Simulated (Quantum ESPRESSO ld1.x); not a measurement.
Input (ld1.x (Quantum ESPRESSO 7.5)):

```
 &input
    zed=87.0,
    iswitch=1,
    rel=1,
    lsd=1,
    dft='PZ',
    config='[Hg] 6p4',
    prefix='ld1',
    max_out_wfc=37,
    file_charge='ld1.rho',
 /
```

Command: `OMP_NUM_THREADS=1 ld1.x < ld1.in > ld1.out`

Standard output:

```
     Program LD1 v.7.5 starts

     --------------------------- All-electron run ----------------------------

     scalar relativistic calculation

     atomic number is 87.00
     dft =PZ   lsd =1 sic =0 latt =0  beta=0.20 tr2=1.0E-14
     Exchange-correlation= PZ
                           (   1   1   0   0   0   0   0)
     mesh =2135 r(mesh) = 100.09221 a.u. xmin = -8.00 dx = 0.00800
     1 Ry =  13.60569312 eV, c = 137.03599908

     n l     nl                  e(Ry)          e(Ha)          e(eV)
     1 0     1S 1( 1.00)     -7450.6823     -3725.3412   -101371.6970
     2 0     2S 1( 1.00)     -1364.8025      -682.4013    -18569.0846
     2 1     2P 1( 3.00)     -1153.9375      -576.9687    -15700.1189
     3 0     3S 1( 1.00)      -338.1962      -169.0981     -4601.3934
     3 1     3P 1( 3.00)      -278.8032      -139.4016     -3793.3108
     4 0     4S 1( 1.00)       -83.3337       -41.6669     -1133.8130
     4 1     4P 1( 3.00)       -63.8984       -31.9492      -869.3820
     3 2     3D 1( 5.00)      -222.8640      -111.4320     -3032.2193
     5 0     5S 1( 1.00)       -18.3776        -9.1888      -250.0405
     5 1     5P 1( 3.00)       -12.6140        -6.3070      -171.6226
     4 2     4D 1( 5.00)       -42.8796       -21.4398      -583.4064
     6 0     6S 1( 1.00)        -4.0805        -2.0403       -55.5181
     5 2     5D 1( 5.00)        -6.2940        -3.1470       -85.6348
     4 3     4F 1( 7.00)       -20.0463       -10.0231      -272.7436
     6 1     6P 1( 3.00)        -2.7678        -1.3839       -37.6583
     1 0     1S 2( 1.00)     -7450.6775     -3725.3387   -101371.6314
     2 0     2S 2( 1.00)     -1364.8000      -682.4000    -18569.0501
     2 1     2P 2( 3.00)     -1153.9339      -576.9669    -15700.0700
     3 0     3S 2( 1.00)      -338.1931      -169.0966     -4601.3520
     3 1     3P 2( 3.00)      -278.7999      -139.3999     -3793.2657
     4 0     4S 2( 1.00)       -83.3290       -41.6645     -1133.7489
     4 1     4P 2( 3.00)       -63.8933       -31.9467      -869.3131
     3 2     3D 2( 5.00)      -222.8609      -111.4305     -3032.1772
     5 0     5S 2( 1.00)       -18.3653        -9.1827      -249.8731
     5 1     5P 2( 3.00)       -12.6001        -6.3001      -171.4337
     4 2     4D 2( 5.00)       -42.8741       -21.4370      -583.3314
     6 0     6S 2( 1.00)        -3.9961        -1.9980       -54.3695
     5 2     5D 2( 5.00)        -6.2694        -3.1347       -85.2991
     4 3     4F 2( 7.00)       -20.0404       -10.0202      -272.6640
     6 1     6P 2( 1.00)        -2.6756        -1.3378       -36.4038

     final scf error:  7.8E-15 reached in  24 iterations

     Etot =  -48487.961713 Ry,  -24243.980857 Ha, -659712.327229 eV
     Total magnetization:    2.00 Bohr mag.

     Ekin =   55857.971133 Ry,   27928.985567 Ha,  759986.413715 eV
     Encl = -121690.586430 Ry,  -60845.293215 Ha,-1655684.774919 eV
     Eh   =   18173.821857 Ry,    9086.910929 Ha,  247267.443058 eV
     Exc  =    -829.168274 Ry,    -414.584137 Ha,  -11281.409083 eV

     normalization and overlap integrals

     s(1S/1S) =  1.000000  <r> =   0.0148  <r2> =    0.0003  r(max) =   0.0090
     s(1S/2S) = -0.047135
     s(1S/3S) = -0.020654
     s(1S/4S) = -0.010397
     s(1S/5S) = -0.005039
     s(1S/6S) = -0.002150
     s(2S/2S) =  1.000000  <r> =   0.0622  <r2> =    0.0046  r(max) =   0.0526
     s(2S/3S) = -0.013475
     s(2S/4S) = -0.006453
     s(2S/5S) = -0.003092
     s(2S/6S) = -0.001316
     s(2P/2P) =  1.000000  <r> =   0.0572  <r2> =    0.0040  r(max) =   0.0444
     s(2P/3P) = -0.010314
     s(2P/4P) = -0.004697
     s(2P/5P) = -0.002131
     s(2P/6P) = -0.000832
     s(3S/3S) =  1.000000  <r> =   0.1605  <r2> =    0.0295  r(max) =   0.1487
     s(3S/4S) = -0.004763
     s(3S/5S) = -0.002197
     s(3S/6S) = -0.000928
     s(3P/3P) =  1.000000  <r> =   0.1636  <r2> =    0.0311  r(max) =   0.1499
     s(3P/4P) = -0.003947
     s(3P/5P) = -0.001724
     s(3P/6P) = -0.000669
     s(4S/4S) =  1.000000  <r> =   0.3503  <r2> =    0.1384  r(max) =   0.3309
     s(4S/5S) = -0.001584
     s(4S/6S) = -0.000654
     s(4P/4P) =  1.000000  <r> =   0.3754  <r2> =    0.1600  r(max) =   0.3528
     s(4P/5P) = -0.001268
     s(4P/6P) = -0.000482
     s(3D/3D) =  1.000000  <r> =   0.1484  <r2> =    0.0258  r(max) =   0.1217
     s(3D/4D) = -0.002900
     s(3D/5D) = -0.001081
     s(5S/5S) =  1.000000  <r> =   0.7489  <r2> =    0.6272  r(max) =   0.7019
     s(5S/6S) = -0.000415
     s(5P/5P) =  1.000000  <r> =   0.8469  <r2> =    0.8060  r(max) =   0.7789
     s(5P/6P) = -0.000297
     s(4D/4D) =  1.000000  <r> =   0.3916  <r2> =    0.1766  r(max) =   0.3556
     s(4D/5D) = -0.000882
     s(6S/6S) =  1.000000  <r> =   1.7066  <r2> =    3.2469  r(max) =   1.5622
     s(5D/5D) =  1.000000  <r> =   1.0316  <r2> =    1.2138  r(max) =   0.9067
     s(4F/4F) =  1.000000  <r> =   0.3972  <r2> =    0.1863  r(max) =   0.3129
     s(6P/6P) =  1.000000  <r> =   2.0676  <r2> =    4.7754  r(max) =   1.8628
     s(1S/1S) =  1.000000  <r> =   0.0148  <r2> =    0.0003  r(max) =   0.0090
     s(1S/2S) = -0.047135
     s(1S/3S) = -0.020654
     s(1S/4S) = -0.010397
     s(1S/5S) = -0.005039
     s(1S/6S) = -0.002167
     s(2S/2S) =  1.000000  <r> =   0.0622  <r2> =    0.0046  r(max) =   0.0526
     s(2S/3S) = -0.013475
     s(2S/4S) = -0.006453
     s(2S/5S) = -0.003092
     s(2S/6S) = -0.001326
     s(2P/2P) =  1.000000  <r> =   0.0572  <r2> =    0.0040  r(max) =   0.0444
     s(2P/3P) = -0.010314
     s(2P/4P) = -0.004697
     s(2P/5P) = -0.002131
     s(2P/6P) = -0.000832
     s(3S/3S) =  1.000000  <r> =   0.1605  <r2> =    0.0295  r(max) =   0.1487
     s(3S/4S) = -0.004763
     s(3S/5S) = -0.002197
     s(3S/6S) = -0.000935
     s(3P/3P) =  1.000000  <r> =   0.1636  <r2> =    0.0311  r(max) =   0.1499
     s(3P/4P) = -0.003947
     s(3P/5P) = -0.001725
     s(3P/6P) = -0.000669
     s(4S/4S) =  1.000000  <r> =   0.3503  <r2> =    0.1384  r(max) =   0.3309
     s(4S/5S) = -0.001584
     s(4S/6S) = -0.000659
     s(4P/4P) =  1.000000  <r> =   0.3754  <r2> =    0.1600  r(max) =   0.3528
     s(4P/5P) = -0.001268
     s(4P/6P) = -0.000482
     s(3D/3D) =  1.000000  <r> =   0.1484  <r2> =    0.0258  r(max) =   0.1217
     s(3D/4D) = -0.002900
     s(3D/5D) = -0.001085
     s(5S/5S) =  1.000000  <r> =   0.7488  <r2> =    0.6270  r(max) =   0.7019
     s(5S/6S) = -0.000418
     s(5P/5P) =  1.000000  <r> =   0.8463  <r2> =    0.8048  r(max) =   0.7789
     s(5P/6P) = -0.000297
     s(4D/4D) =  1.000000  <r> =   0.3916  <r2> =    0.1766  r(max) =   0.3556
     s(4D/5D) = -0.000884
     s(6S/6S) =  1.000000  <r> =   1.7016  <r2> =    3.2312  r(max) =   1.5497
     s(5D/5D) =  1.000000  <r> =   1.0282  <r2> =    1.2050  r(max) =   0.9067
     s(4F/4F) =  1.000000  <r> =   0.3971  <r2> =    0.1863  r(max) =   0.3129
     s(6P/6P) =  1.000000  <r> =   2.0745  <r2> =    4.8165  r(max) =   1.8628

     ------------------------ End of All-electron run ------------------------
```

Run on one thread of a shared host, so times are rough (Intel(R) Xeon(R) Processor @ 2.60GHz): 0.91 s of CPU time, 1.1 s wall, 24 iterations on 2135 mesh points.
